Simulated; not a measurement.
X3Zr-Y-SiH3: PBE0-D4/def2-TZVPD single points on relaxed structures, gas phase. Core potentials for Zr, no spin–orbit coupling. A negative affinity means that the extra electron isn't bound at that geometry and level; within about 0.2 eV of zero the sign isn't settled. Binding counts from free atoms in the multiplicity of their measured ground term, without zero-point energy. Singlets are spin-restricted. Names give formal oxidation states. The structures are stationary points that may keep the symmetry of their start. Remarks come from the PBE and PBE0 runs and from stability tests at other levels; not every state was tested. A HOMO above zero means that the electron is unbound at that level and held by the basis, or that self-interaction error raises the level; the energy of removing that electron tells which. HOMO above LUMO (over both spins in singlets and doublets, within one spin in higher multiplets; at PBE or PBE0), or a gap under 0.15 eV within one spin, warns that the state may not be the lowest or that an electron is smeared out.

```tsv
species	atoms	state	geometry	HOMO (eV)	LUMO (eV)	gap (eV)	vertical EA (eV)	binding per atom (eV)	point group (within 0.1 Å)	remarks
(F)3Zr-NH-SiH3 (ZrSiNF3H4)	10	singlet	PBE0-D4/def2-SVP	-8.26	-1.20	7.06	-0.32	4.18	Cs	HOMO above zero (-1 doublet)
(Me)3Zr-O-SiH3 (C3H12OSiZr)	18	singlet	PBE0-D4/def2-SVP	-7.43	-0.79	6.63	-0.59	3.86	–	HOMO above zero (-1 doublet), gap within one spin near zero at PBE or PBE0 (-1 doublet)
(Me)3Zr-NH-SiH3 (C3H13NSiZr)	19	singlet	PBE-D4/def2-SVP	-7.24	-0.94	6.30	-0.46	3.75	–	HOMO above zero (-1 doublet), gap within one spin near zero at PBE or PBE0 (-1 doublet)
```

The gap (eV) runs from 6.30 ((Me)3Zr-NH-SiH3) to 7.06 ((F)3Zr-NH-SiH3). The vertical EA (eV) runs from -0.59 ((Me)3Zr-O-SiH3) to -0.32 ((F)3Zr-NH-SiH3).

Wall-clock times, where recorded: PBE0-D4/def2-TZVP single point (3 runs, 10 to 19 atoms), 3 to 5 s each; PBE0-D4/def2-TZVPD single point (6 runs, 10 to 19 atoms), 4.5 to 96 s each; PBE-D4/def2-SVP relaxation (19 atoms), 25 s; PBE0-D4/def2-SVP relaxation (2 runs, 10 to 18 atoms), 61 to 62 s each. They ran on 4 threads of various Arm Neoverse and Intel Xeon processors. Launch command: `dft run in.yaml --threads 4 --pin off --events-out ev --progress --plain --max-ram 4787MiB`. This isn't a like-for-like benchmark. The hosts were shared with other jobs. The program was a development build.
